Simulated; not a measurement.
Reactions of `[GeH3][Br]`.

Computed with an electronic-structure code on PBE0-D4/def2-TZVP structures; ΔE is electronic, products minus reactants. CBS: MP2 limit from def2 TZ/QZ plus the TZ coupled-cluster correction, frozen cores. This one scheme is used for every species, atoms too. Open shells (•) are unrestricted, without spin–orbit coupling. Spin–orbit coupling would lower the free atoms: clearly for Br, Ge. def2 core potentials past Kr. For Br, Ga, Ge, Te outer-core shells are correlated without core-valence functions, so the limit isn't a true one: a few kJ/mol of doubt a bond, and 10 to 20 or more in all where bonds break to atoms. Scalar relativity is left out up to krypton. One conformer a species, not always the lowest.

```csv
reaction,HF/CBS(def2) (kcal/mol),CCSD(T)/CBS(def2) (kcal/mol)
`[GeH3][Br]` + `CCN` → `CC[NH][GeH3]` + HBr,22.6,18.5
`[GeH3][Br]` + `C1=CN1` → `[GeH3][N]1C=C1` + HBr,27.3,22.0
`[GeH3][Br]` → `[GeH][Br]` + H₂,32.1,30.7
`[GeH3][Br]` → `[GeH2][Br]`• + H•,68.6,89.9
`[GeH3][Br]` + H• → `[GeH2][Br]`• + H₂,-15.3,-20.2
`[GeH3][Br]` → Br• + `[GeH3]`•,63.5,91.0
`[GeH3][Br]` → Br• + Ge• + 3 H•,219.6,298.6
`[GeH3][Br]` + H₂Te → `[GeH3][TeH]` + HBr,6.9,3.0
`[GeH3][Br]` + `[SiH3][SiH2]S` → `[SiH3][SiH2][S][GeH3]` + HBr,11.5,6.0
`[GeH3][Br]` + `[NH2][Ga]([Br])[Br]` → `[NH2][GeH3]` + `[Br][Ga]([Br])[Br]`,1.6,2.0
```

Largest T1 diagnostic: 0.013, for `[GeH3][N]1C=C1`.

Wall-clock times of runs on species here: PBE0-D4/def2-TZVP vibrational analysis (16 runs), 0.15 s to 2.4 min each. They ran on 2 to 4 threads of various AMD EPYC and Arm Neoverse processors (where recorded), plus one NVIDIA H100 GPU for one of the runs. Some shared hosts and GPUs; development build.
